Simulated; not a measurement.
Program: an electronic-structure code.

The input (input.yaml):

```yaml
crystal:
  periodic: [false, false, false]
  atoms:
    - { symbol: C, position_ang: [-0.892962, 0.749616, -0.295521] }
    - { symbol: C, position_ang: [-0.031469, -0.174268, 0.562122] }
    - { symbol: B, position_ang: [1.207567, -0.819958, -0.137221] }
    - { symbol: F, position_ang: [1.467414, -0.569643, -1.416317] }
    - { symbol: H, position_ang: [-1.293238, 0.222525, -1.16798] }
    - { symbol: H, position_ang: [-1.741448, 1.153226, 0.267238] }
    - { symbol: H, position_ang: [-0.311293, 1.597285, -0.672862] }
    - { symbol: H, position_ang: [-0.631827, -0.999405, 0.979151] }
    - { symbol: H, position_ang: [0.337486, 0.349041, 1.459164] }
    - { symbol: H, position_ang: [1.97277, -1.559518, 0.425226] }
basis:
  gaussian: { orbitals: "6-31G*" }
hamiltonian:
  xc: pbe0
neb:
  order_check: false
  images: 6
  f_tol: 0.05
  max_iterations: 8
  initial_path: idpp
  climbing: false
  final_atoms:
    - { symbol: C, position_ang: [-0.87110353, 0.7765519, -0.29168273] }
    - { symbol: C, position_ang: [0.08235869, -0.03424333, 0.58286555] }
    - { symbol: B, position_ang: [1.07428398, -0.98420019, -0.1620124] }
    - { symbol: F, position_ang: [1.05978637, -1.0703445, -1.48818774] }
    - { symbol: H, position_ang: [-0.32152549, 1.42814456, -0.97925356] }
    - { symbol: H, position_ang: [-1.5004394, 0.12261664, -0.90455504] }
    - { symbol: H, position_ang: [-1.53402582, 1.40971828, 0.30769101] }
    - { symbol: H, position_ang: [-0.4746587, -0.65303456, 1.30537816] }
    - { symbol: H, position_ang: [0.68604336, 0.62582603, 1.22675031] }
    - { symbol: H, position_ang: [1.88228055, -1.67213383, 0.40600645] }
  n_images: 5
```

Launched with:

```bash
$ dft run input.yaml --threads 1 --pin off --max-ram 2048MiB --backend cpu --events-out ev --progress --plain --runs-dir out
```

**Question.** What does the program answer?

**Answer.** The program refused the input.

```
Error: YAML parse error: error: line 36 column 3: unknown field `n_images`, expected one of images, spring, climbing, order_check, relax_end_points, f_tol, exx_force_gate, max_iterations, max_displacement, density_extrapolation, optimiser, initial_path, freeze_fraction, magnetization_jump, magnetization_bend, levels_near_fermi, parallel_images, constraints, final_atoms
  --> <input>:36:3
   |
34 |     - { symbol: H, position_ang: [0.68604336, 0.62582603, 1.2267503…
35 |     - { symbol: H, position_ang: [1.88228055, -1.67213383, 0.406006…
36 |   n_images: 5
   |   ^ unknown field `n_images`, expected one of images, spring, climbing, order_check, relax_end_points, f_tol, exx_force_gate, max_iterations, max_displacement, density_extrapolation, optimiser, initial_path, freeze_fraction, magnetization_jump, magnetization_bend, levels_near_fermi, parallel_images, constraints, final_atoms
```

The PBE0/6-31G* path search behind this (10 atoms in its input) lasted 0.05 s of wall time on one thread of AMD EPYC (Zen 3). The host was shared with other jobs. The program was a development build.
